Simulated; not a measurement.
`OC(Cl)Cl` + HI → `OC(Cl)I` + HCl at 700 K and 1 bar (substitution at a C–Cl bond).

Computed with an electronic-structure code on PBE0-D4/def2-TZVP structures; ΔE is electronic, products minus reactants. CCSD(T)/CBS adds triple-zeta CCSD(T) − MP2 to the extrapolated MP2 energy (def2 sets, frozen cores). This one scheme is used for every species. def2 core potentials past Kr. For I outer-core shells are correlated without core-valence functions, which leaves a few kJ/mol of doubt a bond. Each species was taken in one conformer, which may not be the lowest.

```tsv
species	CCSD(T)/CBS energy (Eh)	H − E (kJ/mol)	S (J/(mol·K))
`OC(Cl)Cl`	-1033.97530	138.5	369.6
HI	-298.03592	34.6	231.7
`OC(Cl)I`	-871.63413	137.5	391.9
HCl	-460.38127	38.4	211.8
```

H − E and S are ideal-gas, rigid-rotor, harmonic terms from PBE0-D4/def2-TZVP, for one conformer and one mirror image of each species. 1 Eh = 2625.50 kJ/mol, R = 8.31446 J/(mol·K).

**Question.** By hand: ΔE, ΔH, ΔS and ΔG.

**Answer.** ΔE = (-871.63413) + (-460.38127) − (-1033.97530) − (-298.03592) = -0.00418 Eh = -11.0 kJ/mol. Δ(H − E) = 137.5 + 38.4 − 138.5 − 34.6 = 2.8, so ΔH = -8.2 kJ/mol. ΔS = 391.9 + 211.8 − 369.6 − 231.7 = 2.4 J/(mol·K). ΔG = -8.2 − 700 × (2.4)/1000 = -9.9 kJ/mol.

**Question.** By hand: the equilibrium constant, and the temperature at which ΔG would vanish if ΔH and ΔS stayed fixed.

**Answer.** log₁₀ K = −ΔG/(RT ln 10) = 0.7. ΔH and −TΔS have one sign here, so there is no such temperature. One of them is within its doubt of zero, so this could turn.

The number of gas molecules stays the same, so ΔS is small and ΔH decides. A doubt of 5 kJ/mol in ΔE shifts log₁₀ K by 0.4 here. Other conformers and mirror images would add mixing entropy, several J/(mol·K) or more a flexible species. These are equilibria of isolated gas molecules and say nothing of rates. Largest T1 diagnostic: 0.010 (customary marks: 0.02 for closed shells, 0.045 for open ones).

Wall times of runs on species here (2 to 6 atoms): PBE0-D4/def2-TZVP relaxation (4 runs), 0.65 to 36 s each; PBE0-D4/def2-TZVP vibrational analysis (4 runs), 1.5 s to 2 min each. They ran on 2 threads of Arm Neoverse V1 or Arm Neoverse V2 (where recorded). Some hosts were shared, and the program was a development build.
